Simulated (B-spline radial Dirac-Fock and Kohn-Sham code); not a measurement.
**Characteristic X-ray lines: Bh⁶⁵⁺**

System: the Bh⁶⁵⁺ ion, [Kr] 4d6 (predicted ground configuration).

Model: Dirac-Fock energy differences between relaxed states, corrected for Breit and QED terms. Program: a B-spline atomic structure program. A line energy is the difference of two single-hole energies; the list is a selection of electric-dipole transitions between resolved j subshells. No correlation.

| line | energy (eV) | wavelength (Å) |
| --- | --- | --- |
| K-N3 | 167770.3 | 0.073901 |
| K-N2 | 167087.6 | 0.074203 |
| K-M3 | 162487.4 | 0.076304 |
| K-M2 | 160436.5 | 0.077279 |
| K-L3 | 144406.5 | 0.085858 |
| K-L2 | 136115.6 | 0.091087 |
| L1-N3 | 32694.6 | 0.37922 |
| L1-N2 | 32011.9 | 0.38731 |
| L2-N1 | 30748.9 | 0.40321 |
| L1-M3 | 27411.6 | 0.45231 |
| L2-M4 | 27066.5 | 0.45807 |
| L1-M2 | 25360.7 | 0.48888 |

Values without a named source are computed, but for edge energies of neutral atoms, which are taken from tables.
